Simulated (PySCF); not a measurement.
The PySCF input:
```python
from pyscf import gto, scf, dft

mol = gto.M(
    atom='''
Si    2.698304    0.606175   -0.205847
C     4.241945   -0.361291   -0.585723
Si    0.687739   -0.478670    0.284406
Si   -0.953317    0.801177    0.377790
N    -2.420083   -0.133128    0.006255
C    -2.570808   -1.543340    0.368427
C    -3.866245    0.380962   -0.515843
H     2.660411    1.324539   -1.459668
H     3.048704    1.652805    0.744088
H     5.156567    0.089886   -0.543848
H     4.081494   -1.106544   -1.198854
H     4.409540   -1.007715    0.492304
H     0.655346   -1.680289   -0.563492
H     1.059133   -1.228201    1.658729
H    -1.107275    1.805404   -0.409070
H    -1.271620    1.556494    1.655972
H    -1.720142   -1.928549    0.770609
H    -3.226741   -1.608173    1.399308
H    -3.208671   -2.155943   -0.420198
H    -4.139114   -0.310879   -1.389386
H    -4.407795    0.483859    0.192911
H    -3.649667    1.262841   -1.062784
''',
    basis='sto-3g',
    charge=0,
    spin=0,
    verbose=4,
)

mf = dft.RKS(mol)
mf.xc = 'pbe'
mf.kernel()
g = mf.nuc_grad_method()
grad = g.kernel()
```

**Question.** Predict the HOMO energy from PBE/STO-3G, gradient (PySCF).

**Answer.** -0.96 eV

**Question.** Give the nuclear repulsion energy at the level PBE/STO-3G, gradient.

**Answer.** 523.5125 Eh

**Question.** Estimate the HOMO-LUMO gap that PBE/STO-3G, gradient returns for this input.

**Answer.** 4.42 eV

**Question.** Estimate the total energy that PBE/STO-3G, gradient returns for this input.

**Answer.** -1033.4722 Eh

**Question.** What Mulliken (on the basis functions themselves) charges in atom order does PBE/STO-3G, gradient give?

**Answer.** Si1 0.42, C2 -0.42, Si3 0.22, Si4 0.51, N5 -0.37, C6 -0.15, C7 -0.24, H8 -0.13, H9 -0.12, H10 0.10, H11 0.10, H12 0.03, H13 -0.09, H14 -0.11, H15 -0.12, H16 -0.12, H17 0.08, H18 0.03, H19 0.06, H20 0.09, H21 0.13, H22 0.10

**Question.** Roughly what does it cost on one core?

**Answer.** around 26 core-seconds (rough).
